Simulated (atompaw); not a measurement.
# sulfur PAW (atompaw): all-electron and pseudo phase curves

* Element: sulfur
* Generator: atompaw 4.2.0.5
* Type: PAW
* Functional: PBE
* Relativity: scalar-relativistic
* Frozen core: [He]
* Valence charge: 14
* Reference configuration: 2s2 2p6 3s1.75 3p4.25
* Partial waves: 2s (bound): rc 0.60 bohr; 3s (bound): rc 0.95 bohr; 2p (bound): rc 0.70 bohr; 3p (bound): rc 0.95 bohr
* Local potential: vpsmatchnc scheme with l = 2 at 0 Ry, radius 0.75 bohr
* Core correction: smooth core density matched at 0.40 bohr
* Augmentation charge: gaussian compensation charge, radius 0.85 bohr; PAW radius 0.95 bohr; waves and projectors: custom polynom gramschmidtortho

The phase is arctan(r·u′/u) with u = r·R(r), unwrapped; energies in Ry, scanned from -18 to 5 Ry. A pole is an energy at which the radial function vanishes at the test radius. The pseudo phase is shifted by a multiple of π to meet the all-electron one at the reference energy, and phase errors are pseudo minus all-electron; the curves can meet again beyond the range given. Levels narrower than the energy grid can be missing from the lists of poles.

| channel | radius (bohr) | reference energy (Ry) | poles, all-electron | poles, pseudo | unbroken range about the reference energy with phases within 0.05 rad | phase error 1 Ry above the reference energy (rad) |
| --- | --- | --- | --- | --- | --- | --- |
| s | 0.95 | -1.28 | -14.31 | -14.32 | the whole range | -0.000 |
| p | 0.95 | -0.53 | -10.45 | -10.45 | below 4.6 | -0.000 |

Phases in the p channel:

```
E (Ry)  all-electron  pseudo
-18.00         1.246   1.244
-17.52         1.235   1.233
-17.04         1.222   1.220
-16.56         1.206   1.204
-16.08         1.187   1.185
-15.60         1.164   1.161
-15.12         1.134   1.131
-14.64         1.093   1.090
-14.16         1.034   1.032
-13.68         0.943   0.939
-13.20         0.777   0.773
-12.72         0.422   0.417
-12.24        -0.329  -0.332
-11.76        -1.030  -1.030
-11.28        -1.349  -1.349
-10.80        -1.502  -1.503
-10.32        -1.590  -1.591
 -9.84        -1.648  -1.649
 -9.36        -1.689  -1.690
 -8.88        -1.721  -1.722
 -8.40        -1.747  -1.748
 -7.92        -1.770  -1.771
 -7.44        -1.789  -1.790
 -6.96        -1.807  -1.808
 -6.48        -1.824  -1.825
 -6.00        -1.840  -1.841
 -5.52        -1.856  -1.857
 -5.04        -1.872  -1.873
 -4.56        -1.888  -1.889
 -4.08        -1.904  -1.905
 -3.60        -1.921  -1.922
 -3.12        -1.939  -1.939
 -2.64        -1.957  -1.958
 -2.16        -1.977  -1.978
 -1.68        -1.999  -1.999
 -1.20        -2.022  -2.022
 -0.72        -2.047  -2.047
 -0.24        -2.075  -2.075
  0.24        -2.106  -2.106
  0.72        -2.141  -2.141
  1.20        -2.180  -2.181
  1.68        -2.224  -2.226
  2.16        -2.275  -2.279
  2.64        -2.334  -2.341
  3.12        -2.401  -2.413
  3.60        -2.481  -2.499
  4.08        -2.573  -2.602
  4.56        -2.680  -2.725
```

The atompaw run behind this took 1.5 s of wall time on one thread (processor not recorded).
